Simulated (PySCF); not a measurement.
# TDDFT excited states: C2H3AgO

Ag(CO)Me, C₂H₃AgO (singlet state).
SMILES: `[CH3][Ag]<-[C-]#[O+]`

Computed, not measured: TDDFT CAM-B3LYP/def2-SVPD, vertical, gas phase, core orbitals frozen in the response, def2 core potentials past Kr in PySCF 2.14.0, density-fitted response routines. Isolated species at its PBE0-D3(BJ)/def2-SVP geometry, gas phase. Spin–orbit coupling is left out.

| state | E (eV) | E (kJ/mol) | λ (nm) | f | symmetry | main configurations (H = HOMO, L = LUMO) |
| --- | --- | --- | --- | --- | --- | --- |
| S1 | 3.56 | 343 | 348.6 | 0.025 | E | H→L/L+1 (98%) |
| S2 | 3.56 | 343 | 348.6 | 0.025 | E | H→L/L+1 (98%) |
| S3 | 5.89 | 568 | 210.6 | 0.047 | A1 | H→L+2 (74%), H→L+5 (14%) |
| S4 | 5.93 | 572 | 209.0 | 0.0000 | – | H-2/H-1→L/L+1 (≥58%) |
| S5 | 5.99 | 578 | 207.1 | 0.0011 | – | H-3→L/L+1 (≥54%), H→L+4 (18%) |
| S6 | 5.99 | 578 | 207.0 | 0.0013 | – | H-3→L/L+1 (≥59%), H→L+3 (19%) |
| S7 | 6.01 | 580 | 206.1 | 0.0003 | – | H-2/H-1→L/L+1 (≥71%), H-7→L/L+1 (≥9%) |
| S8 | 6.02 | 581 | 206.0 | 0.0005 | – | H-2/H-1→L/L+1 (≥65%), H-3→L/L+1 (≥13%) |
| S9 | 6.07 | 586 | 204.1 | 0.0006 | – | H-4→L/L+1 (≥46%), H-5→L/L+1 (≥46%) |
| S10 | 6.08 | 586 | 204.0 | 0.0000 | – | H-4→L/L+1 (≥47%), H-5→L/L+1 (≥46%) |

Triplets, Tamm–Dancoff:

```json
{"state": "T1", "E (eV)": "3.32", "λ (nm)": "373.9", "main configurations (H = HOMO, L = LUMO)": "H→L/L+1 (≥96%)"}
{"state": "T2", "E (eV)": "3.32", "λ (nm)": "373.9", "main configurations (H = HOMO, L = LUMO)": "H→L/L+1 (≥96%)"}
{"state": "T3", "E (eV)": "5.24", "λ (nm)": "236.7", "main configurations (H = HOMO, L = LUMO)": "H→L+2 (70%), H→L+5 (21%)"}
```

The lowest singlet level (S1/S2) lies at 3.56 eV (349 nm, ultraviolet) and is of moderate strength. The lowest level is also the most intense of those listed (f = 0.051 summed). S1/S2, S5/S6, S7/S8 and S9/S10 lie within about 0.01 eV of each other in each set; the point group C3v has degenerate representations, and within a degenerate level the listed configurations can mix freely. For S1 the Löwdin share of silver is 32% in HOMO and 24% in LUMO. Of the 10 states listed, 3 reach f = 0.01 and 3 stay under 0.0005. Weighted by f, the mean energy of these states is 4.72 eV. No computed singlet lies in the visible range (380 to 750 nm); the lowest, at 349 nm, stands 0.29 eV above its violet end (3.26 eV). The vertical ionisation energy (ΔSCF) is 8.45 eV, 2.37 eV above S10. Symmetry labels in C3v follow from the direction of the transition dipole and are given only for states with f of 0.002 or more. Orbitals of the list HOMO-3 to LUMO+2 that lie within 0.01 eV of each other are written together with a slash and their weights summed (≥ marks a lower bound); for degenerate orbitals outside that list single weights are arbitrary. Singlets were solved by full linear response, triplets in the Tamm–Dancoff approximation.

Timing: the TDDFT CAM-B3LYP/def2-SVPD run behind this (7 atoms in its input) needed 27 s on one thread (processor not recorded).
